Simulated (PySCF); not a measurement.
C3H9BO3, charge -1, doublet, at a GFN2-xTB geometry (a state made from the parent by changing its charge; the spin is typed, not shown lowest) (in this run its highest filled SCF level lies above zero, so its values depend strongly on the basis, on diffuse functions most of all); PySCF with MP2/STO-3G.

Starting point, a job that works:

Here is a job for PySCF.
```python
from pyscf import gto, scf, mp

mol = gto.M(
    atom='''
B    -0.669908    0.180050    0.466431
O     0.221680    1.262740    1.001471
C     1.104783    1.889063    0.140636
H     0.577601    2.441160   -0.653878
H     1.707045    2.608074    0.721193
H     1.791164    1.185728   -0.357469
O    -0.231404   -1.203308    0.905440
C     1.112359   -1.515235    0.743944
H     1.759268   -0.849759    1.337561
H     1.282802   -2.551247    1.082984
H     1.434467   -1.442724   -0.309349
O    -0.687680    0.281093   -1.073534
C    -1.369560   -0.712023   -1.725506
H    -1.174372   -1.706881   -1.296308
H    -2.469290   -0.556209   -1.693183
H    -1.065409   -0.723413   -2.785166
''',
    basis='sto-3g',
    charge=-1,
    spin=1,
    verbose=4,
)

mf = scf.UHF(mol)
mf.kernel()

pt = mp.MP2(mf)
pt.kernel()
print('E(MP2) = %.10f' % pt.e_tot)
```

It converges to -363.54813 Eh.

Edit:
```diff
-pt = mp.MP2(mf)
+pt = mp.MP2(mf, frozen=14)
 pt.kernel()
```

**Question.** What does the program do after this edit?

**Answer.** frozen counts orbitals, but it was given the number of core electrons, 14, so valence orbitals are frozen too. The run ends without an error, but with the wrong result: -363.42133 Eh against -363.54813 Eh for the correct input (79.6 kcal/mol). Signs: MP2 correlation energy -0.1583 Eh in place of -0.2851 Eh.

Edit:
```diff
 mf = scf.UHF(mol)
-mf.kernel()
+mf.kernel
+print('E =', mf.e_tot)
```

**Question.** What does the program do after this edit?

**Answer.** mf.kernel was named but not called. The script prints E = 0, as no SCF has run by then; the correlated step runs the SCF itself and ends at -363.54813 Eh, so the printed SCF energy alone is wrong.

Edit:
```diff
     atom='''
-B    -0.669908    0.180050    0.466431
-O     0.221680    1.262740    1.001471
-C     1.104783    1.889063    0.140636
-H     0.577601    2.441160   -0.653878
-H     1.707045    2.608074    0.721193
-H     1.791164    1.185728   -0.357469
-O    -0.231404   -1.203308    0.905440
-C     1.112359   -1.515235    0.743944
-H     1.759268   -0.849759    1.337561
-H     1.282802   -2.551247    1.082984
-H     1.434467   -1.442724   -0.309349
-O    -0.687680    0.281093   -1.073534
-C    -1.369560   -0.712023   -1.725506
-H    -1.174372   -1.706881   -1.296308
-H    -2.469290   -0.556209   -1.693183
-H    -1.065409   -0.723413   -2.785166
+B    -1.26594220    0.34024445    0.88142734
+O     0.41891470    2.38623224    1.89250508
+C     2.08773686    3.56981131    0.26576392
+H     1.09150864    4.61312392   -1.23565108
+H     3.22584714    4.92854476    1.36285731
+H     3.38481029    2.24070146   -0.67551775
+O    -0.43728966   -2.27392292    1.71103398
+C     2.10205452   -2.86337867    1.40585053
+H     3.32453500   -1.60581256    2.52762432
+H     2.42414460   -4.82115765    2.04654225
+H     2.71074897   -2.72635348   -0.58458430
+O    -1.29952669    0.53118862   -2.02868483
+C    -2.58809426   -1.34552937   -3.26073469
+H    -2.21924073   -3.22553773   -2.44966704
+H    -4.66628171   -1.05108253   -3.19965224
+H    -2.01333126   -1.36705152   -5.26320031
 ''',
```

**Question.** What happens when this is run?

**Answer.** Coordinates in bohr were typed where the program reads ångström. The run doesn't converge: `SCF not converged.`.

Edit:
```diff
     atom='''
-B    -0.669908    0.180050    0.466431
-O     0.221680    1.262740    1.001471
-C     1.104783    1.889063    0.140636
-H     0.577601    2.441160   -0.653878
-H     1.707045    2.608074    0.721193
-H     1.791164    1.185728   -0.357469
-O    -0.231404   -1.203308    0.905440
-C     1.112359   -1.515235    0.743944
-H     1.759268   -0.849759    1.337561
-H     1.282802   -2.551247    1.082984
-H     1.434467   -1.442724   -0.309349
-O    -0.687680    0.281093   -1.073534
-C    -1.369560   -0.712023   -1.725506
-H    -1.174372   -1.706881   -1.296308
-H    -2.469290   -0.556209   -1.693183
-H    -1.065409   -0.723413   -2.785166
+B    -0.66990776    0.18004961    0.46643126
+O     0.22168011    1.26273972    1.00147056
+C     1.10478277    1.88906279    0.14063621
+H     0.57760150    2.44116005   -0.65387839
+H     1.70704479    2.60807357    0.72119303
+H     1.79116447    1.18572815   -0.35746860
+O    -0.23140372   -1.20330819    0.90544019
+C     1.11235935   -1.51523474    0.74394406
+H     1.75926816   -0.84975941    1.33756119
+H     1.28280208   -2.55124676    1.08298352
+H     1.43446658   -1.44272413   -0.30934869
+O    -0.68767991    0.28109291   -1.07353378
+C    -1.36956050   -0.71202348   -1.72550649
+H    -1.28172550   -1.15970939   -1.53236716
+H    -2.46928994   -0.55620892   -1.69318305
+H    -1.06540902   -0.72341251   -2.78516566
 ''',
```

**Question.** What happens when this is run?

**Answer.** Atom 14 was placed far too close to atom 13. The run ends without an error, but with the wrong result: -362.45372 Eh against -363.54813 Eh for the correct input (686.8 kcal/mol). Signs: nuclear repulsion 321.25 Eh in place of 317.05 Eh; MP2 correlation energy -0.2724 Eh in place of -0.2851 Eh.

Edit:
```diff
 ''',
-    basis='sto-3g',
+    basis='sto-33g',
     charge=-1,
```

**Question.** What happens when this is run?

**Answer.** The basis name is misspelt as sto-33g. The program stops before any SCF cycle: `pyscf.lib.exceptions.BasisNotFoundError: sto-33g`.
